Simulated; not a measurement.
The same molecule with X = B, Ga, In. PBE0-D4/def2-TZVP geometries, multiplicity 1. Each molecule was computed in one conformer, which needn't be the lowest.

Elements past krypton have def2 core potentials. Scalar relativity is left out up to krypton.

| X | molecule | mean X–C bond length / Å | mean X–N bond length / Å | mean X–O bond length / Å | LUMO energy (ωB97M-V/def2-TZVPP) / eV | HOMO–LUMO gap (PBE0/def2-TZVPP) / eV | HOMO–LUMO gap (B3LYP/def2-TZVPP) / eV |
| --- | --- | --- | --- | --- | --- | --- | --- |
| Ga | `C[O][Ga]([CH3])[NH2]` | 1.946 | 1.816 | 1.793 | 1.73 | 7.34 | 6.76 |
| In | `C[O][In]([CH3])[NH2]` | 2.126 | 2.017 | 1.998 | 0.81 | 6.24 | 5.69 |

(1) Give the row for X = B, `COB(C)N`. (An estimate is asked.)

Results:

(1) The program gave:
```csv
X,molecule,mean X–C bond length / Å,mean X–N bond length / Å,mean X–O bond length / Å,LUMO energy (ωB97M-V/def2-TZVPP) / eV,HOMO–LUMO gap (PBE0/def2-TZVPP) / eV,HOMO–LUMO gap (B3LYP/def2-TZVPP) / eV
B,`COB(C)N`,1.577,1.405,1.375,2.20,8.23,7.66
```

From B to In the mean X–C bond length rises at each step, by 0.549 Å in all; the mean X–N bond length rises at each step, by 0.612 Å in all; the mean X–O bond length rises at each step, by 0.623 Å in all; the LUMO energy (ωB97M-V/def2-TZVPP) falls at each step, by 1.39 eV in all; the HOMO–LUMO gap (PBE0/def2-TZVPP) falls at each step, by 1.99 eV in all; the HOMO–LUMO gap (B3LYP/def2-TZVPP) falls at each step, by 1.97 eV in all. Bonds lengthen as the atom grows down the group.

B3LYP here is the variant with VWN-RPA as its local correlation; programs differ in this.

Positive LUMOs are unbound, so they and the gaps depend on the basis.

Wall times of runs on species here (13 atoms): PBE0-D4/def2-TZVPP single point (3 runs), 3.2 to 12 s each on 2 threads, plus one NVIDIA H100 GPU for 2 of the runs; PBE0-D4/def2-TZVP vibrational analysis (2 runs), 2.6 to 3.2 min each on one NVIDIA H100 GPU, with 2 threads. The processor was AMD EPYC 7R13. The hosts and some GPUs were shared with other jobs. The program was a development build.
